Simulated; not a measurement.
Results of a calculation; reference values are marked as such.
Fe2+, 24 electrons, occupied as [Ar] 3d6. Code: a radial shooting solver on a logarithmic mesh with Libxc functionals. Model: scalar-relativistic Kohn-Sham, PBE, spin-polarised, spherical densities, point nucleus; open shells are filled with parallel spins first.

Normalised radial functions P(r) = r R(r), r in bohr:

```
   r/bohr * 3s down, o 3d up (the largest magnitude, 1.21, reaches the edge; | marks zero, & curves that meet)
 0.004557                             o  *
 0.006584                             o   *
 0.009513                             o    *
  0.01374                             o     *
   0.0197                             o       *
  0.02846                             o       *
  0.04113                             o      *
  0.05942                             o   *
  0.08585                           * |o
    0.124                   *         |  o
   0.1792              *              |    o
   0.2569                   *         |         o
   0.3712                             |     *        o
   0.5363                             |                   o  *
   0.7748                             |                    o     *
    1.119                             |                *o
    1.617                             |     *     o
    2.337                             |*    o
     3.35                             * o
```

3s down: eigenvalue -109.68 eV, 2 radial nodes at r = 0.0762, 0.327 bohr, <r> = 0.813 bohr, 90 % of the charge inside 1.22 bohr. 3d up: eigenvalue -27.180 eV, 0 radial nodes, <r> = 1.06 bohr, 90 % of the charge inside 1.83 bohr.

Cost: the calculation behind this took 0.14 s (wall time) on one thread (processor not recorded).
